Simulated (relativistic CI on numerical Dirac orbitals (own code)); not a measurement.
# Slater and spin-orbit integrals, Md XLIX

Computed by Dirac-Coulomb-Breit CI, separate exchange-only KLI orbitals for each configuration, model QED (radiative potential, 1s self-energy scaled to tabulated hydrogen-like ionisation energies), unscaled Slater integrals (own radial code, finite nucleus).

Slater integrals F^k, G^k are unscaled and averaged over j, outside the closed core [Ar] 3d10 4p6 4d10; ζ comes from projecting the Hamiltonian with its Breit term on Σ l·s of the shell.

- 4s2 4f7: F^2(4f,4f) = 393680, F^4(4f,4f) = 257940, F^6(4f,4f) = 189070, ζ(4f) = 53702 cm⁻¹; <r>(4f) = 0.2696, <r^2>(4f) = 0.08266 (bohr units).
- 4s2 4f6 5s: F^2(4f,4f) = 396090, F^4(4f,4f) = 259610, F^6(4f,4f) = 190330, ζ(4f) = 54458, G^3(4f,5s) = 53022 cm⁻¹; <r>(4f) = 0.2682, <r^2>(4f) = 0.08178, <r>(5s) = 0.4768, <r^2>(5s) = 0.2541 (bohr units).
- 4s2 4f5 5s2: F^2(4f,4f) = 398620, F^4(4f,4f) = 261370, F^6(4f,4f) = 191660, ζ(4f) = 55221 cm⁻¹; <r>(4f) = 0.2667, <r^2>(4f) = 0.08087 (bohr units).

Averages of the first 6 configurations, taken without configuration mixing, which lowers the lowest level and can move excited configurations by several eV; other configurations of the list can lie among them:

```
Configuration  Parity  States  Average energy above the lowest level (eV)
      4s2 4f7     odd    3432                                        83.5
   4s2 4f6 5s    even    6006                                       529.3
  4s2 4f5 5s2     odd    2002                                       991.9
       4s 4f8    even    6006                                      1508.9
          4f9     odd    2002                                      2938.5
      4f7 5s2     odd    3432                                      3849.5
```

The calculation behind this took 0.68 s on one thread (processor not recorded).
